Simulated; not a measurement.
The numbers below are computed, except where a source is named.
Species: the californium ion Cf+. Configuration: [Rn] 5f10 6f1 (not the ground configuration). Code: a radial shooting solver on a logarithmic mesh with Libxc functionals. Model: scalar-relativistic Kohn-Sham, RPBE, spin-polarised, spherical densities, point nucleus; open shells are filled with parallel spins first (spin-orbit coupling, left out, can overturn this in heavy ions).

X-ray form factor f0, the Fourier transform of the density (f0(0) = 97):

sin(theta)/lambda (1/angstrom)  f0 (electrons)
0.05                                    95.193
0.1                                     92.228
0.15                                    88.279
0.2                                     83.586
0.25                                    78.724
0.3                                     74.032
0.4                                     65.758
0.5                                     59.029
0.6                                     53.490
0.8                                     44.788
1                                       38.264
1.25                                    32.025
1.5                                     27.003
2                                       19.536

Time and hardware: the calculation behind this needed 0.56 s on one thread (processor not recorded).
